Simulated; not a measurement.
Reaction (substitution at a C–O bond): `COC=N` + `FB(F)[SeH]` → `C[Se]B(F)F` + `N=CO`

Program: an electronic-structure code. Geometries: PBE0-D4/def2-TZVP. ΔE: electronic, gas phase. CCSD(T)/CBS is the MP2 limit (def2-TZVPP, def2-QZVPP) plus CCSD(T) − MP2 in def2-TZVPP, frozen cores. This one scheme is used for every species. DFT in def2-TZVPP. For Se outer-core shells are correlated without core-valence functions, which leaves a few kJ/mol of doubt a bond. Scalar relativity is left out up to krypton. One conformer a species, not always the lowest.

```csv
species,r2SCAN energy (Eh)
`COC=N`,-209.14635
`FB(F)[SeH]`,-2626.82838
`C[Se]B(F)F`,-2666.13077
`N=CO`,-169.85921
```

Q: Work out ΔE.

A: ΔE = (-2666.13077) + (-169.85921) − (-209.14635) − (-2626.82838) = -0.01525 Eh = -40.0 kJ/mol. CCSD(T)/CBS gives -42.2 kJ/mol.

Largest T1 diagnostic among the species: 0.014.

At CCSD(T), def2-SVP lies +18.3 kJ/mol from the extrapolated value and def2-TZVPP +1.6 kJ/mol. Leaving LDA and LC-ωPBE aside and taking each functional with its dispersion term where it has one, the values, not all of them listed here, spread over 8.0 kJ/mol, from PBE-QIDH to CAM-B3LYP-D4. LDA lies +7.5 kJ/mol from PBE without D4. In def2-TZVPP, CCSD(T) changes the Hartree–Fock value by −8.6 kJ/mol (the triples alone add −0.9 kJ/mol) and MP2 changes it by −14.1 kJ/mol.

Wall-clock times of runs on species here (5 to 9 atoms): PBE0-D4/def2-TZVPP single point (4 runs), 0.85 to 2.6 s each on 2 to 4 threads; CCSD(T)/def2-QZVPP single point, 9.2 min on 2 threads. They ran on Arm Neoverse V1 or Arm Neoverse V2 (where recorded). Some hosts were shared, so the times are rough. The program was a development build.
